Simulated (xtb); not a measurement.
C₄H₁₁O₂, charge +1, singlet, at a GFN2-xTB geometry, atoms displaced at random by about 0.06 Å a coordinate; GFN2-xTB in xtb 6.7.1.

A correct input:

The xtb input:
```
$ xtb mol.xyz --gfn 2 --chrg 1 --uhf 0 --opt --json

# file mol.xyz
17

C      2.34591635    -0.15510632     0.30459725
O      1.17177833    -0.27372600     0.84586061
C     -0.02617604     0.71062503     0.56765049
C     -0.68586463     0.32429518    -0.53571224
C     -2.18385219     0.68539777    -0.53019225
O     -0.61316862    -1.20263498    -0.52943236
H      2.36457319    -0.01156389    -0.82855954
H      2.92518074    -0.97353375     0.51614204
H      2.79437884     0.70633906     0.65406173
H      0.54363960    -1.03546906     0.40412220
H     -0.44976694     0.87506903     1.42743223
H      0.61337137     1.76473850     0.27018475
H     -0.30084662     0.32439779    -1.68803110
H     -2.77986924     0.26894303    -1.45207741
H     -2.73991329     0.41270244     0.32131448
H     -2.18458726     1.86234929    -0.66182449
H     -1.42581485    -1.61594723    -0.10779927
```

It converges to -21.84420 Eh.

Edit:
```diff
-$ xtb mol.xyz --gfn 2 --chrg 1 --uhf 0 --opt --json
+$ xtb mol.xyz --gfn 3 --chrg 1 --uhf 0 --opt --json
```

Q: What does the program do after this edit?

A: --gfn 3 names no method. The program accepts it and gives the same energy as the correct input, -21.84420 Eh, so here the slip does no harm.

Edit:
```diff
-$ xtb mol.xyz --gfn 2 --chrg 1 --uhf 0 --opt --json
+$ xtb mol.xyz --gfn 2 --chrg 1 --uhf 0 --opt --solvent --json
```

Q: What does the program do after this edit?

A: An option is misspelt. The program ignores the option; the run is otherwise unchanged.

Edit:
```diff
-$ xtb mol.xyz --gfn 2 --chrg 1 --uhf 0 --opt --json
+$ xtb mol.xyz --gfn 2 --chrg 1 --uhf 0 --opt --cycles 2 --json
```

Q: What does the program do after this edit?

A: --cycles 2 stops the optimiser early. The run doesn't converge: `*** FAILED TO CONVERGE GEOMETRY OPTIMIZATION IN 2 ITERATIONS ***`.
